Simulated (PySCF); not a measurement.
Method: PBE-D3(BJ)/def2-TZVP // TPSS-D3(BJ)/def2-SVP in PySCF 2.14.0. Gas-phase values, no solvent. One relaxed conformer stands for a flexible species; it need not be the lowest. 

Reference species: [Zn(NH2)2] (neutral, multiplicity 1).

```yaml
mean_distance_from_the_central_atom_to_its_bonded_neighbours: 1.830 Å
charge on the central atom (Mulliken): 0.35 e
charge on the central atom (meta-Löwdin): 1.07 e
```

Changed species: [Zn(NH2)(N(CH3)2)] (Y = N(CH3)2; the reference has Y = NH2).

Task: What does the change do to the mean distance from the central atom to its bonded neighbours, charge on the central atom (Mulliken) and charge on the central atom (meta-Löwdin)?

Result: the mean distance from the central atom to its bonded neighbours falls by 0.008 Å, to 1.822 Å; the charge on the central atom (Mulliken) drops by 0.15 e, to 0.20 e; the charge on the central atom (meta-Löwdin) hardly moves.
